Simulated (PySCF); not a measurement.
## C₆ coefficients of unlike pairs at UHF

Calculated with PySCF 2.14 from the dipole response of each species, C₆(A,B) = (3/π) ∫ α_A(iu) α_B(iu) du, in atomic units, from isotropic polarisabilities. For ions this is the dispersion term alone; charge-induced terms of lower order in 1/R come first.

```csv
species,configuration,basis,relativity,α (bohr³),C₆ (like pair)
Ra⁺,[Rn] 7s1 (2S),aug-cc-pwCVTZ-X2C (12s11p9d5f),spin-free X2C,143.6,1761
Co⁺,[Ar] 3d8 (3F),"aug-cc-pVTZ with one added diffuse shell each of s, p, d, f, g type (9s8p6d4f3g)",none,6.652,22.43
Hg²⁺,[Xe] 4f14 5d10 (1S),aug-cc-pVTZ-PP with ECP60MDF (6s6p5d3f2g),core potential,7.318,46.93
Tl,[Xe] 4f14 5d10 6s2 6p1 (2P),aug-cc-pwCVDZ-PP with ECP60MDF (6s5p4d1f),core potential,76.27,821.8
```

Problem. Estimate C₆ for Tl with Co⁺.

Solution. The integral gives 118.5. The combination rule 2 C_A C_B / (C_A α_B/α_A + C_B α_A/α_B) gives 112.1 and the geometric mean 135.8.

No spin-orbit coupling is included.

The other pairs:

```json
{"pair": "Hg²⁺, Co⁺", "C₆": "31.96"}
{"pair": "Tl, Hg²⁺", "C₆": "153.9"}
{"pair": "Co⁺, Ra⁺", "C₆": "155.2"}
{"pair": "Hg²⁺, Ra⁺", "C₆": "196.4"}
{"pair": "Tl, Ra⁺", "C₆": "1174"}
```
